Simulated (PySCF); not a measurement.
C₂H₈BN, singlet, at a GFN2-xTB geometry; CASSCF(4,5)/STO-3G in PySCF.

A correct input:

PySCF was given this input:
```python
from pyscf import gto, scf, mcscf
import numpy

mol = gto.M(
    atom='''
B    -0.589798   -0.099154    0.840430
H    -1.510874   -0.380276    1.513981
C     0.702699    0.601330    1.443577
H     1.596110   -0.001741    1.286108
H     0.617923    0.774572    2.513065
H     0.890527    1.567148    0.976040
N    -0.679173   -0.405085   -0.504147
C     0.292715   -0.174380   -1.548427
H    -1.511281   -0.850439   -0.864031
H    -0.119668    0.473354   -2.327998
H     0.595712   -1.117319   -2.013624
H     1.172263    0.304360   -1.127567
''',
    basis='sto-3g',
    charge=0,
    spin=0,
    verbose=3,
)

mf = scf.RHF(mol)
mf.kernel()
mc = mcscf.CASSCF(mf, 5, 4)
mc.fix_spin_(ss=0.0)
mc.kernel()
occ = numpy.linalg.eigvalsh(mc.fcisolver.make_rdm1(mc.ci, mc.ncas, mc.nelecas))[::-1]
ss = mc.fcisolver.spin_square(mc.ci, mc.ncas, mc.nelecas)[0]
print('natural occupations', occ.round(4), ' <S^2>', round(ss, 4))
```

It converges to -157.66177 Eh.

Edit:
```diff
 mf.kernel()
-mc = mcscf.CASSCF(mf, 5, 4)
+mc = mcscf.CASSCF(mf, 29, 4)
 mc.fix_spin_(ss=0.0)
```

Task: What happens when this is run?

Result: The active space reaches past the basis. The run stops with an error: `AssertionError`.

Edit:
```diff
 mf.kernel()
-mc = mcscf.CASSCF(mf, 5, 4)
+mc = mcscf.CASSCF(mf, 4, 5)
 mc.fix_spin_(ss=0.0)
```

Task: What happens when this is run?

Result: The numbers of orbitals and electrons are swapped; PySCF takes orbitals first. The run stops with an error: `AssertionError`.

Edit:
```diff
 mc.fix_spin_(ss=0.0)
+mc.max_cycle_macro = 1
 mc.kernel()
```

Task: Predict the outcome of the edited job.

Result: max_cycle_macro is too small. The run doesn't converge: `natural occupations [1.9977e+00 1.9825e+00 1.6400e-02 2.0000e-03 1.4000e-03]  <S^2> 0.0`.
